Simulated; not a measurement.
Reactions of FH₅OSeSi₂ (`F[SiH]([SeH])O[SiH3]`).

Program: an electronic-structure code. Geometries: PBE0-D4/def2-TZVP. ΔE: electronic, gas phase. CCSD(T)/CBS is the MP2 limit (def2-TZVPP, def2-QZVPP) plus CCSD(T) − MP2 in def2-TZVPP, frozen cores. This one scheme is used for every species. Functionals use def2-TZVPP. For Ge, Sc, Se outer-core shells are correlated without core-valence functions, which leaves a few kJ/mol of doubt a bond. Scalar relativity is left out up to krypton. One conformer a species, not always the lowest.

| reaction | ωB97M-V (kJ/mol) | r2SCAN-D4 (kJ/mol) | PBE0-D4 (kJ/mol) | PBE-D4 (kJ/mol) |
| --- | --- | --- | --- | --- |
| `F[SiH]([SeH])O[SiH3]` + HCl → `F[SiH](Cl)O[SiH3]` + H₂Se | -48 | -47 | -43 | -40 |
| `F[SiH]([SeH])O[SiH3]` + `[OH][GeH2][F]` → `F[SiH](F)O[SiH3]` + `[OH][GeH2][SeH]` | -88 | -89 | -87 | -82 |
| `F[SiH]([SeH])O[SiH3]` + `OPO` → `OP(O)[SeH]` + `F[SiH2]O[SiH3]` | 39 | 30 | 36 | 29 |
| `F[SiH]([SeH])O[SiH3]` + `CC(O)F` → `CC(O)(F)[SeH]` + `F[SiH2]O[SiH3]` | 110 | 109 | 114 | 108 |
| `F[SiH]([SeH])O[SiH3]` + `O[SiH2][SiH3]` → `[SiH3]O[SiH2][SiH3]` + `O[SiH](F)[SeH]` | -5 | -5 | -6 | -6 |
| `F[SiH]([SeH])O[SiH3]` + `[NH2][GeH3]` → `[SiH3][NH][GeH3]` + `O[SiH](F)[SeH]` | 44 | 45 | 41 | 39 |
| `F[SiH]([SeH])O[SiH3]` + `ClB[SeH]` → `[SiH3][Se]BCl` + `O[SiH](F)[SeH]` | 43 | 39 | 32 | 28 |
| `F[SiH]([SeH])O[SiH3]` + CH₃OH → `CO[SiH](F)[SeH]` + silanol | 17 | 16 | 17 | 15 |
| `F[SiH]([SeH])O[SiH3]` + `[CH3][Sc]([F])[F]` → `C[SiH](F)[SeH]` + `[F][Sc]([F])[O][SiH3]` | -96 | -102 | -101 | -106 |

(1) Give the CCSD(T)/CBS values in the same order. (Best estimate.)

Largest T1 diagnostic: 0.016, for `[F][Sc]([F])[O][SiH3]`.

Results:

(1) The calculation gave: -44, -91, 39, 111, -4, 46, 43, 19, -98 kJ/mol.

Wall-clock times of runs on species here (2 to 12 atoms): PBE-D4/def2-TZVPP single point (25 runs), 0.25 to 11 s each; PBE0-D4/def2-TZVP vibrational analysis (23 runs), 1.5 s to 3.9 min each. They ran on 2 to 4 threads of various AMD EPYC, Arm Neoverse and Intel Xeon processors (where recorded). Some hosts were shared, so the times are rough. The program was a development build.
